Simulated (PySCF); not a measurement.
**NMR parameters of Au(C2H4)Cl**

Au(C2H4)Cl, C2H4AuCl, point group C2v.

Bonds: Au1-C2 2.158 Å, Au1-C3 2.158 Å, Au1-Cl8 2.267 Å, C2-C3 1.386 Å. C2 carries H4, H5; C3 carries H6, H7.

GIAO calculations in PySCF on the PBE0-D3(BJ)/def2-SVP structure: isolated species, scalar relativity only through the core potential, equivalent atoms averaged; basis pcSseg-1 (def2-TZVP on Au).

(1) Give the isotropic shieldings (ppm) with B3LYP, PBE0.

(2) And the chemical shifts, against references computed in the same way?

(3) Which part of the shielding of Cl8 depends on the functional?

Answers

(1) 
```csv
atoms,environment,B3LYP,PBE0
Cl8,chlorine bonded to Au,838,871
C2/C3,"carbon bonded to C, Au, 2 H",86.8,91.9
H4/H5/H6/H7,"hydrogen on a carbon bonded to C, Au",26.41,26.23
HOMO–LUMO gap (eV),–,5.21,5.66
```

(2) 
```csv
atoms,"nucleus, reference",B3LYP,PBE0
Cl8,"35Cl, HCl",93,72
C2/C3,"13C, TMS",92.4,92.6
H4/H5/H6/H7,"1H, TMS",4.98,5.04
```

(3) Diamagnetic: B3LYP 1148, PBE0 1148 ppm; paramagnetic: B3LYP -311, PBE0 -276 ppm. The diamagnetic part, set mainly by inner electrons, hardly moves; the paramagnetic part goes with low-lying magnetically allowed excitations and carries the spread.

Au is described by an effective core potential, so it has no shielding of its own here; spin–orbit effects on the atoms bonded to it, which can be large, are absent, and the values of these neighbours are rough.

Wall times with 8 atoms in the input: B3LYP/pcSseg-1 Au:def2-TZVP NMR shielding, 7.4 s; PBE0/pcSseg-1 Au:def2-TZVP NMR shielding, 7.7 s. They ran on one thread (processor not recorded). The times give a sense of scale, and aren't a controlled comparison.
